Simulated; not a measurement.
Charge is removed step by step from the 3d down level of neutral californium, starting from [Ar] 3d(up 5, down 5) 4s2 4p6 4d10 4f14 5s2 5p6 5d10 5f10 6s2 6p6 7s2. All-electron calculation, scalar-relativistic Kohn-Sham, BLYP, spin-polarised, spherical densities, point nucleus; open shells are filled with parallel spins first (spin-orbit coupling, left out, can overturn this in heavy ions). Program: a radial shooting solver on a logarithmic mesh with Libxc functionals.

removed (e)	E - E(0) (eV)	eigenvalue (eV)	E minus straight line (eV)
0	0.000	-4291.8	0.000
0.25	1073.3	-4316.3	-9.286
0.5	2152.7	-4341.1	-12.424
0.75	3238.3	-4366.1	-9.349
1	4330.2	-4391.4	0.000

Removing the whole electron costs 4330.2 eV by Delta-SCF, against 4291.8 eV from minus the eigenvalue at the starting occupation. Slater's transition state (half an electron removed) gives 4341.1 eV. Integrating minus the eigenvalue over the occupation (Janak's theorem) gives 4341.3 eV. In this scalar-relativistic scheme the density is built from large components alone, so the theorem holds only approximately. The mean slope of the eigenvalue, de/dn, is 99.6 eV per electron.

Run times: 5 timed runs behind this needed 0.49 to 0.52 s of wall time each (median 0.5 s), on one thread (processor not recorded).
